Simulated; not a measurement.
The gradient vanishes at this geometry of silene.

```xyz
6

C     -0.9277    -0.0484    -0.0331
Si     0.7816     0.0406     0.0278
H     -1.5532     0.8438    -0.0827
H     -1.4599    -1.0004    -0.0235
H      1.6436    -1.1696     0.0959
H      1.5156     1.3341     0.0156
```
Charge 0, spin multiplicity 1.

Question: Is this stationary point a minimum or a saddle point for PBE-D3(BJ)/def2-TZVP, restricted? Give the evidence from the Hessian.

Answer: Minimum. Modes (cm⁻¹): 423, 460, 709, 736, 803, 904, 969, 1341, 2200, 2226, 3087, 3178. The finite-difference Hessian keeps the D3 coordination weights fixed.
